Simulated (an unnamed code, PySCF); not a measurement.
C₂H₃BN₂O, SMILES OB1C=NC=N1. Atoms are numbered in the order given.

```xyz
9

O      0.1528     2.0734     0.0000
B      0.0391     0.7437     0.0000
C      1.2079    -0.3644     0.0000
N      0.6395    -1.5142     0.0000
C     -0.7950    -1.2328     0.0000
N     -1.2160    -0.0305     0.0000
H     -0.7123     2.5043     0.0000
H      2.3030    -0.2982     0.0000
H     -1.4508    -2.1156     0.0000
```

Geometry optimised at PBE0-D3(BJ)/def2-SVP. This is a generated structure with no PubChem entry under its InChIKey; it may be hypothetical. The values are those of a single conformer.

Vertical ionisation energy (IE) and electron affinity (EA) in eV. Rows of orbital energies are one-electron estimates. Where ΔSCF, EOM or ADC give a negative EA the extra electron is unbound and the value depends on the basis.

| level | IE | EA |
|---|---|---|
| −ε(HOMO), −ε(LUMO), ωB97X/def2-TZVP (PySCF) | 10.21 | 0.74 |
| −ε(HOMO), −ε(LUMO), PBE/def2-TZVP (PySCF) | ? | ? |
| ΔSCF, CAM-B3LYP/def2-SVPD (unnamed code), final states of multiplicity 2 and 2 | 10.19 | 1.07 |
| ΔSCF, PBE/def2-SVPD (unnamed code), final states of multiplicity 2 and 2 | 9.60 | 1.13 |

### Question
Complete the blanks. (Estimate from the structure and the level; the computed values follow.)

### Answer

- −ε(HOMO), −ε(LUMO), PBE/def2-TZVP (PySCF), IE: 6.13
- −ε(HOMO), −ε(LUMO), PBE/def2-TZVP (PySCF), EA: 4.01

### Question
What vertical singlet–triplet gap does ΔSCF give with CAM-B3LYP/def2-SVPD (unnamed code) and with PBE/def2-SVPD (unnamed code)? (An estimate is asked for; the answer gives what the named calculation found.)

### Answer
2.62 and 2.13 eV (triplet above singlet where positive).
